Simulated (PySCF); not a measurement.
Vertical ionisation of several complexes

Computed with PySCF 2.14.0, BP86, def2-SVP on the ligands and scalar-relativistic core potentials on the metal (def2; Stuttgart 1997 for actinides; CRENBL for Ra), no spin-orbit coupling, vacuum. One electron is taken off at the relaxed geometry; the lower of the one or two spin states computed is given. Charges are Mulliken's.

```tsv
compound	state	point group	M–first ligand (Å)	ionisation energy (eV)	−ε(HOMO) (eV)	state after	change of charge on M (e)	spin on M after (e)
[Pb(CN)]+	singlet	C∞v	2.239	16.74	13.05	doublet	0.45	0.16
[TlF2]+	singlet	D∞h	1.951	20.28	16.08	doublet	0.42	-0.02
[Tl(NH2)2]+	singlet	C2	2.070	15.18	11.99	doublet	0.32	-0.06
[Bi(OH)2]+	singlet	C2v	2.052	16.72	13.20	doublet	0.40	-0.15
[Ra(amd)]+	singlet	C2v	2.604	12.19	8.87	doublet	0.30	-0.01
```

(1) What follows for compound [Ra(BH4)]+, state singlet, point group C3v, M–first ligand (Å) 2.541?

One start shape was tried for each compound. Distances are means of the shortest metal–ligand contacts. Open shells may have lower solutions than those found. Not shown here to be minima: [Ra(BH4)]+, [Ra(amd)]+. Ligands: amd formamidinate.

Answers

(1) ionisation energy (eV): 14.71, −ε(HOMO) (eV): 10.91, state after: doublet, change of charge on M (e): 0.29, spin on M after (e): 0.05.

Cost: 19 timed runs behind this (inputs of 3 to 7 atoms) took 0.8 to 32 s of wall time each (median 6 s), on 2 threads of various Arm Neoverse and Intel Xeon processors. The hosts were shared with other jobs.
